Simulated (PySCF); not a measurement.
Intended: H3BrInNO (SMILES [NH2][In]([OH])[Br]), singlet, at a GFN2-xTB geometry (such geometries of metal compounds can be far from the true shape) (all electrons, no relativity), CASSCF(6,4)/STO-3G run with PySCF.

The PySCF input:
```python
from pyscf import gto, scf, mcscf
import numpy

mol = gto.M(
    atom='''
In    0.56169826    0.31846160    0.17070347
Br   -1.48760439   -0.91956005   -0.46088535
O     0.75986168    2.07309653   -0.64829492
H     0.06567193    2.33922254   -1.25099401
N     1.91958385   -0.21945153    1.60334726
H     2.73512742    0.37481848    1.48122988
H     2.22615952   -1.18266905    1.49920990
''',
    basis='sto-3g',
    verbose=3,
)

mf = scf.RHF(mol)
mf.kernel()
mc = mcscf.CASSCF(mf, 4, 6)
mc.fix_spin_(ss=0.0)
mc.max_cycle_macro = 1
mc.kernel()
occ = numpy.linalg.eigvalsh(mc.fcisolver.make_rdm1(mc.ci, mc.ncas, mc.nelecas))[::-1]
ss = mc.fcisolver.spin_square(mc.ci, mc.ncas, mc.nelecas)[0]
print('natural occupations', occ.round(4), ' <S^2>', round(ss, 4))
```

The log (banner, timings and long lists left out):

```
converged SCF energy = -8356.96742749891
CASSCF energy = -8356.97165781017
CASCI E = -8356.97165781017  E(CI) = -5.95534161887736  S^2 = 0.0000000
natural occupations [2.     1.9999 1.9908 0.0094]  <S^2> 0.0
```

Q: Diagnose this run.

A: max_cycle_macro is too small. The CASSCF stops unconverged after one macro-iteration (`mc.converged` is False), yet at `verbose=3` the log prints an energy, -8356.97166 Eh, with no warning. Mend: leave the default.
```diff
 mc.fix_spin_(ss=0.0)
-mc.max_cycle_macro = 1
 mc.kernel()
```
The mended run converges to -8356.98159 Eh.
